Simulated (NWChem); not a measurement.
System: C3H3NOSi; SMILES N#CC1=C[SiH2]O1

NWChem printed, in part:

```
             Northwest Computational Chemistry Package (NWChem) 7.3.0
             --------------------------------------------------------

 CS  symmetry detected

                             Geometry "geometry" -> ""
                             -------------------------

 Output coordinates in angstroms (scale by  1.889725989 to convert to a.u.)

  No.       Tag          Charge          X              Y              Z
 ---- ---------------- ---------- -------------- -------------- --------------
    1 N                    7.0000    -0.07362491    -3.02567388     0.00000000
    2 C                    6.0000    -0.01152672    -1.85372218     0.00000000
    3 C                    6.0000     0.09835605    -0.42262145     0.00000000
    4 C                    6.0000     1.20844529     0.38116786     0.00000000
    5 Si                  14.0000    -0.03553138     1.76312084     0.00000000
    6 O                    8.0000    -1.06946495     0.32505667     0.00000000
    7 H                    1.0000     2.26510765     0.09842555     0.00000000
    8 H                    1.0000    -0.23411105     2.58410057     1.23664000
    9 H                    1.0000    -0.23411105     2.58410057    -1.23664000

 Effective nuclear repulsion energy (a.u.)     247.9551160758

      Symmetry information
      --------------------

 Group name             Cs
 Group number              2
 Group order               2
 No. of unique centers     8

                                 NWChem DFT Module
                                 -----------------

 Summary of "ao basis" -> "ao basis" (spherical)
 ------------------------------------------------------------------------------
       Tag                 Description            Shells   Functions and Types
 ---------------- ------------------------------  ------  ---------------------
 N                           6-31g*                  6       14   3s2p1d
 C                           6-31g*                  6       14   3s2p1d
 Si                          6-31g*                  8       18   4s3p1d
 O                           6-31g*                  6       14   3s2p1d
 H                           6-31g*                  2        2   2s

      Symmetry analysis of basis
      --------------------------

        a'         67
        a"         27

            General Information
            -------------------
          SCF calculation type: DFT
          Wavefunction type:  closed shell.
          No. of atoms     :     9
          No. of electrons :    50
           Alpha electrons :    25
            Beta electrons :    25
          Charge           :     0
          Spin multiplicity:     1
          Use of symmetry is: off; symmetry adaption is: on
          Maximum number of iterations: 150
          AO basis - number of functions:    94
                     number of shells:    44
          Convergence on energy requested:  1.00D-06
          Convergence on density requested:  1.00D-05
          Convergence on gradient requested:  5.00D-04

              XC Information
              --------------
                        BHLYP Method XC Functional
                     Hartree-Fock (Exact) Exchange  0.500
                        Slater Exchange Functional  0.500 local
                    Becke 1988 Exchange Functional  0.500 non-local
              Lee-Yang-Parr Correlation Functional  1.000

             Grid Information
             ----------------
          Grid used for XC integration:  medium
          Radial quadrature: Mura-Knowles
          Angular quadrature: Lebedev.
          Tag              B.-S. Rad. Rad. Pts. Rad. Cut. Ang. Pts.
          ---              ---------- --------- --------- ---------
          N                   0.65       49          13.0       434
          C                   0.70       49          11.0       434
          Si                  1.10       88          11.0       590
          O                   0.60       49           9.0       434
          H                   0.35       45          12.0       434
          Grid pruning is: on
          Number of quadrature shells:   468
          Spatial weights used:  Erf1

      Superposition of Atomic Density Guess
      -------------------------------------

 Sum of atomic energies:        -532.34085806

      Non-variational initial energy
      ------------------------------

 Total energy =    -535.081960
 1-e energy   =   -1223.522277
 2-e energy   =     440.485201
 HOMO         =      -0.273335
 LUMO         =      -0.039973

      Symmetry analysis of molecular orbitals - initial
      -------------------------------------------------

  Numbering of irreducible representations:

     1 a'          2 a"

  Orbital symmetries:

     1 a'          2 a'          3 a'          4 a'          5 a'
     6 a'          7 a'          8 a'          9 a"         10 a'
    11 a'         12 a'         13 a'         14 a'         15 a'
    16 a'         17 a'         18 a"         19 a'         20 a'
    21 a"         22 a'         23 a"         24 a'         25 a"
    26 a"         27 a'         28 a'         29 a'         30 a'
    31 a"         32 a'         33 a'         34 a"         35 a'

 !! scf_movecs_sym_adapt:    2 vectors were symmetry contaminated

  Symmetry fudging

   convergence    iter        energy       DeltaE   RMS-Dens  Diis-err
 ---------------- ----- ----------------- --------- --------- ---------
 d= 0,ls=0.0,diis     1   -535.2302248340 -7.83D+02  1.65D-02  1.06D+00

 !! scf_movecs_sym_adapt:    2 vectors were symmetry contaminated

  Symmetry fudging
 d= 0,ls=0.0,diis     2   -535.1140742952  1.16D-01  1.06D-02  2.40D+00
 d= 0,ls=0.0,diis     3   -535.3700863578 -2.56D-01  1.94D-03  4.35D-02

 !! scf_movecs_sym_adapt:    2 vectors were symmetry contaminated

  Symmetry fudging
 d= 0,ls=0.0,diis     4   -535.3737296591 -3.64D-03  8.39D-04  1.60D-02
 d= 0,ls=0.0,diis     5   -535.3753188284 -1.59D-03  1.93D-04  4.04D-04
  Resetting Diis
 d= 0,ls=0.0,diis     6   -535.3753593388 -4.05D-05  8.53D-05  8.08D-05
 d= 0,ls=0.0,diis     7   -535.3753682202 -8.88D-06  5.36D-05  9.31D-06
 d= 0,ls=0.0,diis     8   -535.3753673666  8.54D-07  3.02D-05  1.80D-05
 d= 0,ls=0.0,diis     9   -535.3753695734 -2.21D-06  4.71D-06  2.15D-07
 d= 0,ls=0.0,diis    10   -535.3753695946 -2.12D-08  2.44D-06  5.57D-08

         Total DFT energy =     -535.375369594635
      One electron energy =    -1226.077559612289
           Coulomb energy =      496.356616066366
    Exchange-Corr. energy =      -53.609542124517
 Nuclear repulsion energy =      247.955116075804

 Numeric. integr. density =       49.999993022444

                  Occupations of the irreducible representations
                  ----------------------------------------------

                     irrep           alpha         beta
                     --------     --------     --------
                     a'               20.0         20.0
                     a"                5.0          5.0

[...]

                                NWChem TDDFT Module
                                -------------------

            General Information
            -------------------
           No. of orbitals :     188
            Alpha orbitals :      94
             Beta orbitals :      94
        Alpha frozen cores :       0
         Beta frozen cores :       0
     Alpha frozen virtuals :       0
      Beta frozen virtuals :       0
         Spin multiplicity :       1
    Number of AO functions :      94
        Use of symmetry is : off
      Symmetry adaption is : on
         Schwarz screening :  0.10D-07

              XC Information
              --------------
                 BHLYP Method XC Functional
              Hartree-Fock (Exact) Exchange   0.50
                 Slater Exchange Functional   0.50 local
             Becke 1988 Exchange Functional   0.50 non-local
       Lee-Yang-Parr Correlation Functional   1.00

             TDDFT Information
             -----------------
          Calculation type : TDDFT
         Wavefunction type : Restricted singlets
          No. of electrons :      50
           Alpha electrons :      25
            Beta electrons :      25
              No. of roots :       8
          Max subspacesize :    5600
            Max iterations :     100
               Target root :       1
           Target symmetry : none
      Symmetry restriction : off
                 Algorithm : Optimal
        Davidson threshold :  0.10D-03

    8 smallest eigenvalue differences (eV)
--------------------------------------------------------
  No. Spin  Occ  Vir  Irrep   E(Occ)    E(Vir)   E(Diff)
--------------------------------------------------------
    1    1   25   26 a'       -0.310    -0.025     7.758
    2    1   25   27 a"       -0.310     0.000     8.438
    3    1   24   26 a"       -0.396    -0.025    10.111
    4    1   23   26 a'       -0.404    -0.025    10.321
    5    1   25   28 a"       -0.310     0.071    10.351
    6    1   25   29 a"       -0.310     0.083    10.686
    7    1   22   26 a"       -0.418    -0.025    10.712
    8    1   24   27 a'       -0.396     0.000    10.792
--------------------------------------------------------

  Entering Davidson iterations
  Restricted singlet excited states

  Iter   NTrls   NConv    DeltaV     DeltaE      Time
  ----  ------  ------  ---------  ---------  ---------
    1      8       0     0.34E+00   0.10+100       11.1
    2     24       0     0.12E+00   0.41E-01       17.0
    3     40       0     0.31E-01   0.10E-01       17.0
    4     56       0     0.74E-01   0.69E-02       16.8
    5     72       0     0.15E-01   0.54E-02       18.3
    6     88       2     0.37E-02   0.23E-03       17.5
    7    100       5     0.79E-03   0.11E-04       13.6
    8    106       7     0.16E-03   0.30E-06       10.1
    9    108       8     0.49E-04   0.10E-07        8.1
  ----  ------  ------  ---------  ---------  ---------
  Convergence criterion met

  Ground state a'       -535.375369594635 a.u.

  ----------------------------------------------------------------------------
  Root   1 singlet a'             0.194793663 a.u.                5.3006 eV
  ----------------------------------------------------------------------------
     Transition Moments    X -0.70071   Y -0.97315   Z  0.00000
     Dipole Oscillator Strength                    0.1867450368
     Electric Quadrupole                           0.0000001955
     Magnetic Dipole                               0.0000009668
     Total Oscillator Strength                     0.1867461990

     Occ.   22  a'  ---  Virt.   27  a'  -0.07473 X
     Occ.   23  a"  ---  Virt.   31  a"   0.05566 X
     Occ.   24  a'  ---  Virt.   27  a'  -0.05894 X
     Occ.   24  a'  ---  Virt.   29  a'   0.12662 X
     Occ.   25  a"  ---  Virt.   26  a"  -0.97632 X
     Occ.   25  a"  ---  Virt.   26  a"   0.08056 Y
     Occ.   25  a"  ---  Virt.   31  a"   0.05021 X
  ----------------------------------------------------------------------------
  Root   2 singlet a"             0.199637066 a.u.                5.4324 eV
  ----------------------------------------------------------------------------
     Transition Moments    X -0.00000   Y -0.00000   Z -0.13572
     Dipole Oscillator Strength                    0.0024514690
     Electric Quadrupole                           0.0000000041
     Magnetic Dipole                               0.0000001547
     Total Oscillator Strength                     0.0024516279

     Occ.   21  a"  ---  Virt.   29  a'  -0.06008 X
     Occ.   23  a"  ---  Virt.   28  a'   0.06026 X
     Occ.   23  a"  ---  Virt.   29  a'   0.08426 X
     Occ.   25  a"  ---  Virt.   27  a'   0.98046 X
     Occ.   25  a"  ---  Virt.   28  a'  -0.06076 X
     Occ.   25  a"  ---  Virt.   29  a'  -0.09041 X
  ----------------------------------------------------------------------------
  Root   3 singlet a"             0.224665011 a.u.                6.1134 eV
  ----------------------------------------------------------------------------
     Transition Moments    X -0.00000   Y -0.00000   Z  0.12056
     Dipole Oscillator Strength                    0.0021769525
     Electric Quadrupole                           0.0000000092
     Magnetic Dipole                               0.0000004727
     Total Oscillator Strength                     0.0021774344

     Occ.   20  a'  ---  Virt.   26  a"   0.05885 X
     Occ.   22  a'  ---  Virt.   26  a"   0.29894 X
     Occ.   22  a'  ---  Virt.   31  a"   0.13893 X
     Occ.   22  a'  ---  Virt.   34  a"  -0.10548 X
     Occ.   23  a"  ---  Virt.   27  a'  -0.06816 X
     Occ.   23  a"  ---  Virt.   29  a'   0.07558 X
     Occ.   24  a'  ---  Virt.   26  a"   0.90424 X
     Occ.   24  a'  ---  Virt.   31  a"   0.15426 X
     Occ.   24  a'  ---  Virt.   34  a"  -0.06545 X
     Occ.   25  a"  ---  Virt.   27  a'  -0.05041 X
     Occ.   25  a"  ---  Virt.   29  a'  -0.08084 X
  ----------------------------------------------------------------------------
  Root   4 singlet a"             0.254472165 a.u.                6.9245 eV
  ----------------------------------------------------------------------------
     Transition Moments    X  0.00000   Y -0.00000   Z  0.09510
     Dipole Oscillator Strength                    0.0015343173
     Electric Quadrupole                           0.0000000053
     Magnetic Dipole                               0.0000001436
     Total Oscillator Strength                     0.0015344663

     Occ.   21  a"  ---  Virt.   27  a'  -0.12869 X
     Occ.   21  a"  ---  Virt.   28  a'   0.09119 X
     Occ.   21  a"  ---  Virt.   29  a'   0.21123 X
     Occ.   22  a'  ---  Virt.   26  a"  -0.33607 X
     Occ.   23  a"  ---  Virt.   27  a'   0.42363 X
     Occ.   23  a"  ---  Virt.   28  a'  -0.14839 X
     Occ.   23  a"  ---  Virt.   29  a'  -0.28409 X
     Occ.   24  a'  ---  Virt.   26  a"   0.26581 X
     Occ.   24  a'  ---  Virt.   34  a"   0.05229 X
     Occ.   25  a"  ---  Virt.   27  a'   0.11821 X
     Occ.   25  a"  ---  Virt.   28  a'   0.41864 X
     Occ.   25  a"  ---  Virt.   29  a'   0.50024 X
     Occ.   25  a"  ---  Virt.   30  a'  -0.06410 X
  ----------------------------------------------------------------------------
  Root   5 singlet a'             0.254880295 a.u.                6.9356 eV
  ----------------------------------------------------------------------------
     Transition Moments    X -0.10877   Y  0.25716   Z  0.00000
     Dipole Oscillator Strength                    0.0132469042
     Electric Quadrupole                           0.0000000340
     Magnetic Dipole                               0.0000003551
     Total Oscillator Strength                     0.0132472933

     Occ.   21  a"  ---  Virt.   26  a"   0.27422 X
     Occ.   21  a"  ---  Virt.   31  a"   0.08784 X
     Occ.   21  a"  ---  Virt.   34  a"  -0.05127 X
     Occ.   22  a'  ---  Virt.   27  a'   0.13918 X
     Occ.   22  a'  ---  Virt.   28  a'  -0.11571 X
     Occ.   22  a'  ---  Virt.   29  a'  -0.22574 X
     Occ.   23  a"  ---  Virt.   26  a"  -0.76028 X
     Occ.   23  a"  ---  Virt.   31  a"  -0.08968 X
     Occ.   23  a"  ---  Virt.   34  a"   0.05323 X
     Occ.   24  a'  ---  Virt.   27  a'   0.34434 X
     Occ.   24  a'  ---  Virt.   28  a'  -0.16386 X
     Occ.   24  a'  ---  Virt.   29  a'  -0.26931 X
     Occ.   25  a"  ---  Virt.   31  a"   0.10382 X
  ----------------------------------------------------------------------------
  Root   6 singlet a"             0.259457529 a.u.                7.0602 eV
  ----------------------------------------------------------------------------
     Transition Moments    X  0.00000   Y -0.00000   Z  0.24933
     Dipole Oscillator Strength                    0.0107527224
     Electric Quadrupole                           0.0000000303
     Magnetic Dipole                               0.0000004327
     Total Oscillator Strength                     0.0107531853

[...]
```

Level: BHandHLYP/6-31G* (spherical d), full TDDFT. The geometry was optimised at PBE-D3(BJ)/def2-SVP.

Question: Which NWChem input produces such a log?

Answer: One answer among several that fit: the input that was run:
```
start job
memory heap 200 mb stack 900 mb global 1100 mb
geometry units angstroms noautoz
  N     -0.099652    -3.049712     0.000000
  C     -0.029064    -1.878241     0.000000
  C      0.091185    -0.447974     0.000000
  C      1.207069     0.347751     0.000000
  Si    -0.026862     1.738681     0.000000
  O     -1.071188     0.308146     0.000000
  H      2.261655     0.057360     0.000000
  H     -0.219488     2.561078     1.236640
  H     -0.219488     2.561078    -1.236640
end
basis spherical
  * library 6-31g*
end
dft
  xc bhlyp
  iterations 150
end
tddft
  nroots 8
  notriplet
end
task tddft energy
```
